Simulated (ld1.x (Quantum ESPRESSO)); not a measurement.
Pseudopotential generation for Fr: TM, revPBE, fully relativistic.

- Element: Fr (Z = 87)
- Generator: ld1.x (Quantum ESPRESSO) 7.5
- Type: norm-conserving Troullier–Martins (Kleinman–Bylander form)
- Functional: revPBE
- Relativity: fully relativistic
- Frozen core: [Xe] 4f14 5d10 6s2
- Valence charge: 7
- Reference configuration: 6p6 7s1 7p0
- Partial waves: 7s (bound): rc 3.80 bohr; 6p (bound): rc 2.85 bohr; 6d channel at 0.25 Ry: rc 4.10 bohr
- Local potential: all-electron potential smoothed inside 3.10 bohr (lloc = -1)
- Core correction: none

Open shells are filled in proportion to 2j + 1 (rel_dist='average').

All-electron outer shells of the reference configuration (revPBE, scalar-relativistic, ld1.x):

```json
{"shell": "6s", "level (eV)": "-28.44", "outermost node (bohr)": "0.88", "outermost maximum (bohr)": "1.58"}
{"shell": "6p", "level (eV)": "-12.20", "outermost node (bohr)": "1.01", "outermost maximum (bohr)": "1.93"}
{"shell": "7s", "level (eV)": "-2.10", "outermost node (bohr)": "2.12", "outermost maximum (bohr)": "4.64"}
{"shell": "7p", "level (eV)": "-0.61", "outermost node (bohr)": "2.81", "outermost maximum (bohr)": "7.18"}
```

Calculated quality:

| Property | Result |
| --- | --- |
| Cutoffs needed | 12 Ry and 21 Ry (the cutoffs (Ry, on a coarse ladder) from which the occupation-weighted sum of valence levels, in a spherical-Bessel basis at the reference potential, stays within 10 and 1 mRy of its value at 400 Ry) |
| Ghost test | ghost states, extra bound levels that the all-electron valence spectrum of the same l lacks: s at -20.8 eV, p1/2 at -15.0 eV; a true bound ghost makes a file unfit for plane-wave use (spherical-Bessel basis up to 400 Ry, 20 bohr box) |
| Configuration tests | 2 of 4 tests not solved or not reliable; not counted: 6p6 7s0 7p1 (solver errors, printed error -256 eV); 6p5 7s1 7p0 (solver errors, printed error -148 eV) |

Generation and tests took about 3.8 s on one core of a shared server CPU.
